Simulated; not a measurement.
All-electron atom: the technetium ion Tc23+ in [Ar] 3d1.5 4d0.5 (fractional occupations, a model configuration).

Method: scalar-relativistic Kohn-Sham, TASK exchange with Perdew-Wang LDA correlation, spin-polarised, spherical densities, finite nucleus; open shells are filled with parallel spins first (spin-orbit coupling, left out, can overturn this in heavy ions); meta-GGA in the generalised Kohn-Sham scheme; Fermi nuclear charge, rms radius 4.4112 fm; computed with a radial shooting solver on a logarithmic mesh with Libxc functionals.

Energy parts (eV):
total: -107631.636
kinetic: 111429.190
electron-nucleus: -239830.528
Hartree: 23360.555
exchange-correlation: -2590.852

Orbitals (lengths in bohr, moments of r in powers of bohr; <r^-3> diverges for s and p1/2; r(90%) holds 90 % of the orbital's charge):
orbital  occ.  eigenvalue (eV)  <r^-3>     <r^2>  r(90%)
1s down     1        -21877.65       -  0.001591  0.0615
1s up       1        -21877.61       -  0.001591  0.0615
2s up       1        -3951.297       -   0.02604   0.229
2s down     1        -3943.746       -   0.02597   0.229
2p up       3        -3640.646    2796   0.02045   0.211
2p down     3        -3635.243    2805   0.02038   0.210
3s up       1        -1330.479       -    0.1645   0.554
3s down     1        -1322.746       -    0.1651   0.555
3p up       3        -1228.097   605.8    0.1598   0.553
3p down     3        -1220.074   598.9    0.1605   0.554
3d up     1.5        -1080.396   87.30    0.1314   0.517
4d up     0.5        -534.7859   28.91    0.6600    1.10

The highest occupied level is 4d up at -534.79 eV. The electron density at the nucleus is 1.026e+05 e/bohr^3 (large components only). Summed over all electrons, <r^2> = 1.995 bohr^2, which gives a Langevin (diamagnetic) susceptibility term of -1.58 x 10^-6 cm^3/mol. Spin moment in Bohr magnetons: 2.

Empty levels of this run are not shown, since the potential may be unsettled where no density lies.

Cost: the run behind this needed 0.2 s of wall time on one thread (processor not recorded).
